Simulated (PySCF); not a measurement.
PySCF run on NaAt

Input:

```python
from pyscf import gto, dft

mol = gto.M(
    atom='Na 0 0 0; At 0 0 3.208',
    basis='def2-svp',
    ecp={'At': 'def2-svp'},
    charge=0,
    spin=0,
    verbose=4,
)
mf = dft.RKS(mol, xc='pw91')
mf.kernel()
mf.dip_moment()
print('orbital energies (hartree):', mf.mo_energy[..., max(0, mol.nelec[1]-3):mol.nelec[0]+3].round(4))
```

```bash
$ OMP_NUM_THREADS=1 python input.py
```

Output (some set-up lines and the per-cycle HOMO/LUMO lines with their warnings removed):

```
PySCF version 2.14.0

[INPUT] verbose = 4
[INPUT] num. atoms = 2
[INPUT] num. electrons = 36
[INPUT] charge = 0
[INPUT] spin (= nelec alpha-beta = 2S) = 0
[INPUT] symmetry False subgroup None
[INPUT] Mole.unit = angstrom
[INPUT] Symbol           X                Y                Z      unit          X                Y                Z       unit  Magmom
[INPUT]  1 Na     0.000000000000   0.000000000000   0.000000000000 AA    0.000000000000   0.000000000000   0.000000000000 Bohr   0.0
[INPUT]  2 At     0.000000000000   0.000000000000   3.208000000000 AA    0.000000000000   0.000000000000   6.062241407605 Bohr   0.0

nuclear repulsion = 45.3627596642768
number of shells = 17
number of NR pGTOs = 94
number of NR cGTOs = 41
basis = def2-svp
ecp = {'At': 'def2-svp'}

******** <class 'pyscf.dft.rks.RKS'> ********
method = RKS
initial guess = minao
damping factor = 0
level_shift factor = 0
DIIS = <class 'pyscf.scf.diis.CDIIS'>
diis_start_cycle = 1
diis_space = 8
diis_damp = 0
SCF conv_tol = 1e-09
SCF conv_tol_grad = None
SCF max_cycles = 50
direct_scf = True
direct_scf_tol = 1e-13
XC library pyscf.dft.libxc version 7.0.0
    S. Lehtola, C. Steigemann, M. J.T. Oliveira, and M. A.L. Marques.,  SoftwareX 7, 1–5 (2018)
XC functionals = pw91
    J. P. Perdew. In P. Ziesche and H. Eschrig, editors, Proceedings of the 75. WE-Heraeus-Seminar and 21st Annual International Symposium on Electronic Structure of Solids, 11. Berlin, 1991. Akademie Verlag.
    J. P. Perdew, J. A. Chevary, S. H. Vosko, K. A. Jackson, M. R. Pederson, D. J. Singh, and C. Fiolhais.,  Phys. Rev. B 46, 6671 (1992)
    J. P. Perdew, J. A. Chevary, S. H. Vosko, K. A. Jackson, M. R. Pederson, D. J. Singh, and C. Fiolhais.,  Phys. Rev. B 48, 4978 (1993)
    J. P. Perdew. In P. Ziesche and H. Eschrig, editors, Proceedings of the 75. WE-Heraeus-Seminar and 21st Annual International Symposium on Electronic Structure of Solids, 11. Berlin, 1991. Akademie Verlag.
    J. P. Perdew, J. A. Chevary, S. H. Vosko, K. A. Jackson, M. R. Pederson, D. J. Singh, and C. Fiolhais.,  Phys. Rev. B 46, 6671 (1992)
    J. P. Perdew, J. A. Chevary, S. H. Vosko, K. A. Jackson, M. R. Pederson, D. J. Singh, and C. Fiolhais.,  Phys. Rev. B 48, 4978 (1993)
radial grids:
    Treutler-Ahlrichs [JCP 102, 346 (1995); DOI:10.1063/1.469408] (M4) radial grids

becke partition: Becke, JCP 88, 2547 (1988); DOI:10.1063/1.454033
pruning grids: <function nwchem_prune>
grids dens level: 3
symmetrized grids: False
atomic radii adjust function: <function treutler_atomic_radii_adjust>
small_rho_cutoff = 0
Set gradient conv threshold to 3.16228e-05
Initial guess from minao.
tot grids = 42112
init E= -392.846414459473
cycle= 1 E= -423.490128311077  delta_E= -30.6  |g|= 2.38  |ddm|= 12.6
cycle= 2 E= -419.299433263504  delta_E= 4.19  |g|= 3.07  |ddm|= 9.03
cycle= 3 E= -424.689155343164  delta_E= -5.39  |g|= 0.562  |ddm|= 5.94
cycle= 4 E= -424.731522998263  delta_E= -0.0424  |g|= 0.542  |ddm|= 2.64
cycle= 5 E= -424.870437705675  delta_E= -0.139  |g|= 0.0555  |ddm|=  1.3
cycle= 6 E= -424.870979514601  delta_E= -0.000542  |g|= 0.0289  |ddm|= 0.185
cycle= 7 E= -424.871487877236  delta_E= -0.000508  |g|= 0.00291  |ddm|= 0.0978
cycle= 8 E= -424.871496560559  delta_E= -8.68e-06  |g|= 0.00139  |ddm|= 0.0188
cycle= 9 E= -424.871497870654  delta_E= -1.31e-06  |g|= 1.87e-05  |ddm|= 0.00441
cycle= 10 E= -424.871497870886  delta_E= -2.32e-10  |g|= 2.09e-06  |ddm|= 7.99e-05
Extra cycle  E= -424.871497870886  delta_E=    0  |g|= 2.3e-06  |ddm|= 1.09e-05
converged SCF energy = -424.871497870886
Dipole moment(X, Y, Z, Debye):  0.00000,  0.00000, -9.51403
orbital energies (hartree): [-0.1846 -0.1589 -0.1589 -0.1013 -0.0142 -0.0142]
```

In short: E(SCF) = -424.871498 Eh, 10 cycles, μz(SCF) = -9.51 D.

Hardware: Arm Neoverse V1, 1 thread, shared host. Wall time 1.8 s.

Stability towards an unrestricted solution was not tested. The bond length is a typed value, not an optimised one.
